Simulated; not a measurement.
All-electron atom: Md II in [Rn] 5f12 7s2 (not the ground configuration). All-electron calculation, scalar-relativistic Kohn-Sham, PBEsol, spin-polarised, spherical densities, finite nucleus; open shells are filled with parallel spins first (spin-orbit coupling, left out, can overturn this in heavy ions); Fermi nuclear charge, rms radius 5.89 fm (estimated from 0.836 A^(1/3) + 0.57 fm). Program: a radial shooting solver on a logarithmic mesh with Libxc functionals.

X-ray form factor f0, the Fourier transform of the density (f0(0) = 100):

| sin(theta)/lambda (1/angstrom) | f0 (electrons) |
|---|---|
| 0.05 | 98.725 |
| 0.1 | 95.415 |
| 0.15 | 91.051 |
| 0.2 | 86.317 |
| 0.25 | 81.527 |
| 0.3 | 76.849 |
| 0.4 | 68.288 |
| 0.5 | 61.116 |
| 0.6 | 55.232 |
| 0.8 | 46.221 |
| 1 | 39.604 |
| 1.25 | 33.336 |
| 1.5 | 28.314 |
| 2 | 20.620 |

Run time: the calculation behind this took 0.55 s of wall time on one thread (processor not recorded).
